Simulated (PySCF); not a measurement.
Predicted microwave data (PBE0/pcSseg-1 in PySCF (dipole) on a GFN2-xTB geometry, gas phase) for one isomer of C8H16N2:

* Rotational constants: A = 3364, B = 713.8, C = 626.4 MHz
* Dipole components: |μa| = 0.26 D, |μb| = 0.90 D, |μc| = 0.71 D
* Inertial defect: -51.52 u·Å²
* κ: -0.94

Question: Which candidate fits, each taken in the one conformer that was computed?
A. `[CH3:1][CH:2]([CH3:3])[NH:4][N:5]=[C:6]1[CH2:7][CH2:8][CH2:9][CH2:10]1` with C1–C2–N4–N5 55°, C2–N4–N5–C6 158°, N5–C6–C7–C8 175°, C6–C7–C8–C9 28°, C7–C8–C9–C10 -39°, C8–C9–C10–C6 35°
B. `[CH2:1]=[CH:2][CH2:3][NH:4][N:5]([CH2:6][CH3:7])[CH:8]1[CH2:9][CH2:10]1` with C1–C2–C3–N4 139°, C2–C3–N4–N5 166°, C3–N4–N5–C6 -148°, N4–N5–C6–C7 66°, N4–N5–C8–C9 -91°
C. `[CH3:1][CH:2]([CH3:3])[N:4]([CH3:5])/[N:6]=[CH:7]/[CH:8]1[CH2:9][CH2:10]1` with C1–C2–N4–C5 -159°, C2–N4–N6–C7 162°, N6–C7–C8–C9 145°
D. `[CH3:1][CH2:2]/[CH:3]=[N:4]/[N:5]=[C:6]([CH2:7][CH3:8])[CH2:9][CH3:10]` with C1–C2–C3–N4 119°, C3–N4–N5–C6 -97°, N5–C6–C7–C8 91°, N5–C6–C9–C10 102°
E. `[CH2:1]1[CH2:2][CH2:3][N:4]([NH:5][CH:6]2[CH2:7][CH2:8]2)[CH2:9][CH2:10]1` with C3–N4–N5–C6 -80°, N4–N5–C6–C7 169°, C10–C1–C2–C3 -56°, C1–C2–C3–N4 58°, C2–C3–N4–N5 174°, N5–C6–C7–C8 -114°

Answer: E. It is C1CCN(NC2CC2)CC1, a near-prolate asymmetric top, point group C1. The candidates at the same level (rigid rotor, commonest isotopes):

```csv
SMILES,A (MHz),B (MHz),C (MHz),μa (D),μb (D),μc (D),Δ (u·Å²),point group,rotor
CC(C)NN=C1CCCC1,3188,619.8,594.6,0.63,1.54,0.54,-123.87,C1,near-prolate asymmetric top
CC/C=N/N=C(CC)CC,2431,572.4,497.8,0.32,1.90,0.32,-75.51,C1,near-prolate asymmetric top
CC(C)N(C)/N=C/C1CC1,2564,621.9,583.2,0.53,1.40,0.33,-143.15,C1,near-prolate asymmetric top
C=CCNN(CC)C1CC1,1706,823.0,591.4,0.57,0.91,0.74,-55.72,C1,asymmetric top
C1CCN(NC2CC2)CC1,3364,713.8,626.4,0.26,0.90,0.71,-51.52,C1,near-prolate asymmetric top
```

`CC/C=N/N=C(CC)CC` has A 28 % too low; `CC(C)NN=C1CCCC1` has B 13 % too low; `CC(C)N(C)/N=C/C1CC1` has A 24 % too low; `C=CCNN(CC)C1CC1` has A 49 % too low. No structure here is proved a minimum.

Timing: 5 timed runs behind this (PBE0/pcSseg-1 NMR shielding; inputs of 26 atoms) took 47 s to 2.8 min of wall time each (median 59 s), on one thread of Arm Neoverse V1 or Arm Neoverse V2 (where recorded). Some hosts were shared, so the times are rough.
